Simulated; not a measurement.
The aim was a calculation of CH2N (SMILES C#[NH+]), charge +1, singlet, geometry from GFN2-xTB with WB97X/STO-3G.

Here is a job for the program.
Input:
```yaml
crystal:
  periodic: [false, false, false]
  atoms:
    - {symbol: C, position_ang: [-0.00000000, -0.00000000, -1.13447365]}
    - {symbol: N, position_ang: [0.00000000, 0.00000000, 1.00659849]}
    - {symbol: H, position_ang: [-0.00000000, -0.00000000, -3.16508760]}
    - {symbol: H, position_ang: [0.00000000, 0.00000000, 2.92574005]}
basis:
  gaussian:
    orbitals: STO-3G
hamiltonian:
  xc: {name: wB97X}
total_charge: 1
```

It wrote (shortened):

```
Functional definition: wB97X
151 factors; integrals over basis functions are off by at most 1.5e-5 eV
62 factors; integrals over basis functions are off by at most 1.8e-6 eV
mean field evaluation 1: about -2449.6679 eV, gradient 7.8e1 eV
mean field evaluation 2: about -2209.3138 eV, gradient 9.7e1 eV
mean field evaluation 4: about -2416.7562 eV, gradient 1.1e2 eV
mean field evaluation 8: about -2494.8021 eV, gradient 4.0e0 eV
mean field evaluation 16: about -2497.4994 eV, gradient 1.1e-1 eV
mean field evaluation 32: about -2494.8021 eV, gradient 4.0e0 eV
mean field evaluation 64: about -2495.2341 eV, gradient 1.5e1 eV
mean field -2497.46716570 eV, -91.7802254954 hartree, gradient 9.1e-6 eV, S^2 0.000000; 5 other end points of the search recorded, 0 dependent functions left out
reference -2497.46715074 eV, -91.7802249455 hartree; 7, 7 occupied and 5, 5 virtual orbitals, 151 factors
Total energy: -2497.46715074 eV, -91.7802249455 hartree
```

Q: Diagnose this run.

A: Coordinates in bohr were typed under position_ang. The run ends without an error, but with the wrong result: -91.78022 Eh against -92.49704 Eh for the correct input (449.8 kcal/mol). Mend: convert them to ångström.
Input:
```diff
   atoms:
-    - {symbol: C, position_ang: [-0.00000000, -0.00000000, -1.13447365]}
-    - {symbol: N, position_ang: [0.00000000, 0.00000000, 1.00659849]}
-    - {symbol: H, position_ang: [-0.00000000, -0.00000000, -3.16508760]}
-    - {symbol: H, position_ang: [0.00000000, 0.00000000, 2.92574005]}
+    - {symbol: C, position_ang: [-0.00000000, -0.00000000, -0.60033760]}
+    - {symbol: N, position_ang: [0.00000000, 0.00000000, 0.53266898]}
+    - {symbol: H, position_ang: [-0.00000000, -0.00000000, -1.67489223]}
+    - {symbol: H, position_ang: [0.00000000, 0.00000000, 1.54823496]}
 basis:
```
